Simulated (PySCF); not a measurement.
## RuCp(CO)2(SiH3): computed shieldings and shifts

RuCp(CO)2(SiH3), C7H8O2RuSi, point group Cs.

Cartesian coordinates in Å; atom numbers follow the order of the lines, from 1:
```xyz
19

Ru    0.143    0.368   -0.384
C    -0.949    0.429    1.580
C     0.043    1.466    1.597
C     1.317    0.856    1.494
C     1.125   -0.563    1.412
C    -0.273   -0.821    1.487
H    -2.025    0.569    1.661
H    -0.153    2.534    1.677
H     2.276    1.372    1.481
H     1.910   -1.314    1.344
H    -0.744   -1.804    1.480
C     1.475    0.318   -1.674
O     2.317    0.288   -2.454
C    -0.905    1.443   -1.472
O    -1.564    2.120   -2.124
Si   -0.833   -1.472   -1.560
H    -2.247   -1.720   -1.114
H    -0.087   -2.750   -1.295
H    -0.887   -1.323   -3.051
```

GIAO calculations in PySCF on the PBE0-D3(BJ)/def2-SVP structure: isolated species, scalar relativity only through the core potential, equivalent atoms averaged; basis pcSseg-1 (def2-TZVP on Ru).

(1) Give the isotropic shieldings (ppm) with B3LYP, PBE0.

(2) And the chemical shifts, against references computed in the same way?

(3) Which part of the shielding of Si16 depends on the functional?

Answers

(1) 
```tsv
atoms	environment	B3LYP	PBE0
Si16	silicon bonded to Ru, 3 H	383.3	402.3
O13/O15	oxygen bonded to C	-71.5	-69.6
C12/C14	carbon bonded to O, Ru	-43.6	-37.9
C2/C3/C4/C5/C6	carbon bonded to 2 C, Ru, H	88.0	94.0
H7/H8/H9/H10/H11	hydrogen on a carbon bonded to 2 C, Ru	26.45	26.26
H17/H18/H19	hydrogen on a silicon bonded to Ru	27.51	27.35
HOMO–LUMO gap (eV)	–	5.55	6.00
```

(2) 
| atoms | nucleus, reference | B3LYP | PBE0 |
| --- | --- | --- | --- |
| Si16 | 29Si, TMS | -45.4 | -50.3 |
| O13/O15 | 17O, H2O | 405.6 | 404.2 |
| C12/C14 | 13C, TMS | 222.8 | 222.3 |
| C2/C3/C4/C5/C6 | 13C, TMS | 91.2 | 90.4 |
| H7/H8/H9/H10/H11 | 1H, TMS | 4.94 | 5.01 |
| H17/H18/H19 | 1H, TMS | 3.87 | 3.92 |

(3) Diamagnetic: B3LYP 879, PBE0 879 ppm; paramagnetic: B3LYP -496, PBE0 -477 ppm. The diamagnetic part, set mainly by inner electrons, hardly moves; the paramagnetic part goes with low-lying magnetically allowed excitations and carries the spread.

Ru is described by an effective core potential, so it has no shielding of its own here; spin–orbit effects on the atoms bonded to it, which can be large, are absent, and the values of these neighbours are rough. The averaged C atoms aren't alike in the static structure (σ from 78 to 95 ppm); the average presumes fast exchange among these sites. Unscaled 17O shifts of doubly bonded oxygen tend to come out too high, by tens of ppm or more. Experimental scales use liquid or dissolved standards, which lie at an offset from isolated H2O (liquid H2O: subtract about 36 ppm).

Wall time of the runs with 19 atoms in the input: B3LYP/pcSseg-1 Ru:def2-TZVP NMR shielding, 67 s; PBE0/pcSseg-1 Ru:def2-TZVP NMR shielding, 83 s. They ran on one thread of Arm Neoverse V2. This isn't a like-for-like benchmark. The hosts were shared with other jobs.
